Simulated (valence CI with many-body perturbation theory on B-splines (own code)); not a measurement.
**Pa76+: what the settings do**

Calculated by configuration interaction combined with many-body perturbation theory (CI+MBPT): five valence electrons over a frozen Dirac-Fock core [Ne], radial functions for each j: 6 s, 6 p, 5 d, 3 f, 1 g, with the one-electron correlation potential Σ1 (screened to all orders), the two-electron term Σ2, the three-electron term Σ3, Breit, model QED; selected single and double excitations, second order for the rest, scaled by the run's own slope (own B-spline code, finite nucleus).

No measured spectrum was set against this ion. As an estimate, large intervals hold to a few tenths of a per cent, small ones and those within an open d or f shell to about a per cent. Among the levels kept, up to 810 cm⁻¹ of a level comes from second order outside the variational space, and about a tenth of that is noise between levels of different J, which matters for small intervals.

The reference run has the lowest level (3s^2 3p1/2^2 3p3/2) J=3/2 and an ionisation energy of 9949.36 eV. Its largest variational space holds 9999 state functions.

Levels are named by their leading jj configuration (3d3/2^4 stands for four electrons in 3d with j = 3/2), which in mixed levels can hold well under half, so a name can repeat and another be missing. Letters in brackets count levels of one name in rising energy.

Changed runs:
A. correlating orbitals by l 3 3 3 2 1 → 4 4 4 1 2
B. selection threshold (hartree) 2e-08 → 2e-07; scale of Σ1 1 → 0
C. averaging of valence orbitals over low configurations on → off
D. scale of Σ1 1 → 0 (bad on purpose)

Excitation energies of the reference run in cm⁻¹, and shifts in cm⁻¹:

```csv
Level,Reference,A,B,C,D
(3s^2 3p1/2^2 3d3/2) J=3/2,2422800,+131,+2555,+152,+2555
(3s^2 3p1/2^2 3d5/2) J=5/2,4275610,+143,+423,+192,+423
(3s^2 3p1/2 3p3/2^2) J=3/2,7760720,+30,-2759,+15,-2759
(3s^2 3p1/2 3p3/2^2) J=5/2,7876590,+14,-2754,+8.7,-2754
(3s^2 3p1/2 3p3/2^2) J=1/2,8041470,+76,-2764,+4.1,-2764
(3s 3p1/2^2 3p3/2^2) J=5/2,9752470,+20,-89,+18,-89
(3s 3p1/2^2 3p3/2^2) J=3/2,10013300,+93,-145,+75,-145
(3s 3p1/2^2 3p3/2^2) J=1/2,10072900,+104,-117,+33,-117
(3s^2 3p1/2 3p3/2 3d3/2) J=5/2 [a],10145100,+103,-204,+139,-204
(3s^2 3p1/2 3p3/2 3d3/2) J=1/2 [a],10188000,+128,-210,+138,-210
(3s^2 3p1/2 3p3/2 3d3/2) J=3/2 [a],10202700,+111,-182,+119,-182
(3s^2 3p1/2 3p3/2 3d3/2) J=7/2,10268800,+110,-214,+145,-214
Ionisation energy (eV),9949.36,-0.0071,-0.98,+0.00071,-0.98
```

Run times: 5 timed runs behind this took 18 s of wall time each, on one thread of Arm Neoverse V1. The hosts were shared with other jobs, which can slow a run.
